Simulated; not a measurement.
`CC(N)=C=O` + `CNBCl` → `CNB(C)Cl` + `NC=C=O`  (formal exchange of groups at a C–C bond)

Isolated molecules relaxed with PBE0-D4/def2-TZVP; ΔE leaves out vibrations. CCSD(T)/CBS adds triple-zeta CCSD(T) − MP2 to the extrapolated MP2 energy (def2 sets, frozen cores). DFT in def2-TZVPP. One conformer a species, not always the lowest.

`CC(N)=C=O`:

Cartesian coordinates in Å:
```
C 0.062 -0.149 1.302
C -0.038 -0.073 -0.188
N 0.292 1.149 -0.855
C -0.422 -1.099 -0.917
O -0.757 -1.985 -1.593
H -0.596 0.590 1.769
H 1.084 0.062 1.629
H -0.218 -1.137 1.675
H 1.081 1.071 -1.480
H -0.487 1.570 -1.342
```

`CNBCl`:

Z-matrix (Å, degrees):
```
C
N 1 1.445
H 1 1.094 2 111.4
H 1 1.094 2 111.4 3 121.0
H 1 1.090 2 109.2 3 -119.5
B 2 1.381 1 126.0 3 119.4
H 2 1.009 1 115.0 3 -60.6
Cl 6 1.771 2 119.6 1 -180.0
H 6 1.192 2 121.5 1 0.0
```

`CNB(C)Cl`:

Z-matrix (Å, degrees):
```
C
N 1 1.444
H 1 1.088 2 109.4
H 1 1.094 2 111.3 3 119.6
H 1 1.094 2 111.3 3 -119.6
B 2 1.389 1 129.4 3 0.4
H 2 1.008 1 114.1 3 -179.7
Cl 6 1.788 2 118.9 1 -0.0
C 6 1.565 2 122.8 1 180.0
H 9 1.093 6 113.2 2 0.2
H 9 1.094 6 110.5 2 121.6
H 9 1.094 6 110.5 2 -121.2
```

`NC=C=O`:

Cartesian coordinates in Å:
```
N 0.922 -0.681 -0.089
C 0.174 0.531 -0.161
C -1.102 0.572 0.159
O -2.225 0.579 0.448
H 0.991 -1.056 0.846
H 0.590 -1.396 -0.720
H 0.648 1.451 -0.484
```

```csv
level,ΔE (kJ/mol),difference from CCSD(T)/CBS
r2SCAN-D4,-38.4,-1.0
B97M-V,-42.1,-4.7
B2PLYP,-35.4,2.0
r2SCAN,-38.0,-0.6
r2SCAN0,-39.1,-1.7
RPA@PBE/def2-TZVPP,-33.5,3.9
HF/def2-SVP,-34.5,2.9
MP2/def2-SVP,-31.9,5.5
CCSD(T)/def2-SVP,-30.2,7.2
HF/def2-QZVPP,-33.8,3.6
CCSD(T)/CBS,-37.4,0
```

Largest T1 diagnostic among the species: 0.015.

Leaving LDA and LC-ωPBE aside and taking each functional with its dispersion term where it has one, the values, not all of them listed here, spread over 7.6 kJ/mol, from B97M-V to BLYP-D4. At CCSD(T), def2-SVP lies +7.2 kJ/mol from the extrapolated value and def2-TZVPP +0.8 kJ/mol.

CCSD(T)/CBS has its own doubt, a few kJ/mol and more with outer-core shells, so smaller differences from it don't rank the levels.

Wall times of runs on species here (7 to 12 atoms): LC-wPBE/def2-TZVPP single point (2 runs), 1.4 to 3.6 s each on 2 threads; PBE0-D4/def2-TZVPP single point (4 runs), 1.4 to 3.8 s each on 2 to 4 threads; r2SCAN-D4/def2-TZVPP single point (4 runs), 2.8 to 6.5 s each on 2 to 4 threads; B97M-V/def2-TZVPP single point (4 runs), 4.9 to 13 s each on 2 to 4 threads; MP2/def2-QZVPP single point (4 runs), 8.5 to 36 s each on 2 to 4 threads; PBE0-D4/def2-TZVP vibrational analysis (4 runs), 47 s to 3.2 min each on 2 to 4 threads. They ran on Arm Neoverse V1 or Arm Neoverse V2 (where recorded). Some hosts were shared, and the program was a development build.
